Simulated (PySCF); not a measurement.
Spectrum to structure. Method: TDDFT B3LYP/def2-SVPD, vertical, gas phase, core orbitals frozen in the response in PySCF 2.14.0, density-fitted response routines. Geometries: GFN2-xTB, one conformer each.

| state | E (eV) | f |
| --- | --- | --- |
| S1 | 6.25 | 0.020 |
| S2 | 6.60 | 0.011 |
| S3 | 6.99 | 0.0060 |
| S4 | 7.14 | 0.0020 |
| S5 | 7.30 | 0.0019 |
| S6 | 7.35 | 0.0083 |
| S7 | 7.39 | 0.0034 |
| S8 | 7.55 | 0.054 |

Orbital energies (eV): HOMO-3 -8.48, HOMO-2 -8.28, HOMO-1 -7.87, HOMO -7.17, LUMO -0.01, LUMO+1 0.35, LUMO+2 0.73.

Task: Which structure fits? All have the formula C3H11NOSi2.
A. `N[Si@@H](O[SiH3])C1CC1`
B. `C=C(C)[Si@H](N)O[SiH3]`
C. `CO[SiH2]/C=C/[SiH2]N`
D. `CO[SiH2]/C=C\[SiH2]N`

Result: A. Its S1, at 6.25 eV, is the highest among the candidates; the nearest of the others has S1 at 5.89 eV. S1 is HOMO→LUMO (87%), HOMO→LUMO+1 (9%). Löwdin shares by element: HOMO nitrogen 52%, silicon 13% or more, hydrogen 8% or more, carbon 7% or more (atoms not listed hold the other 20%); LUMO silicon 44%, hydrogen 18% or more (atoms not listed hold the other 38%). At the same level the other candidates give, for their lowest levels:
- `C=C(C)[Si@H](N)O[SiH3]`: 5.89 eV (f 0.002); 6.41 eV (f 0.023); 6.56 eV (f 0.033); 6.63 eV (f 0.011); 6.75 eV (f 0.003); T1 4.36 eV; HOMO -7.22, LUMO -0.33 eV
- `CO[SiH2]/C=C/[SiH2]N`: 5.13 eV (f 0.005); 5.33 eV (f 0.002); 5.96 eV (f 0.073); 6.22 eV (f 0.011); 6.43 eV (f 0.392); T1 4.07 eV; HOMO -7.21, LUMO -1.23 eV
- `CO[SiH2]/C=C\[SiH2]N`: 4.98 eV (f 0.003); 5.25 eV (f 0.003); 5.83 eV (f 0.037); 6.09 eV (f 0.017); 6.26 eV (f 0.234); T1 4.01 eV; HOMO -7.14, LUMO -1.32 eV

The values belong to the conformer `[NH2:1][Si@@H:2]([O:3][SiH3:4])[CH:5]1[CH2:6][CH2:7]1`: N1–Si2–O3–Si4 30°, N1–Si2–C5–C6 148°, H–N1–Si2–O3 46°, H–N1–Si2–O3 -174°.
Triplets come from the Tamm–Dancoff approximation.

Cost: 4 timed runs behind this (TDDFT B3LYP/def2-SVPD; inputs of 18 atoms) took 52 to 99 s of wall time each, on one thread of Arm Neoverse N1 or Intel Xeon Platinum 8259CL. The hosts were shared with other jobs, which can slow a run.
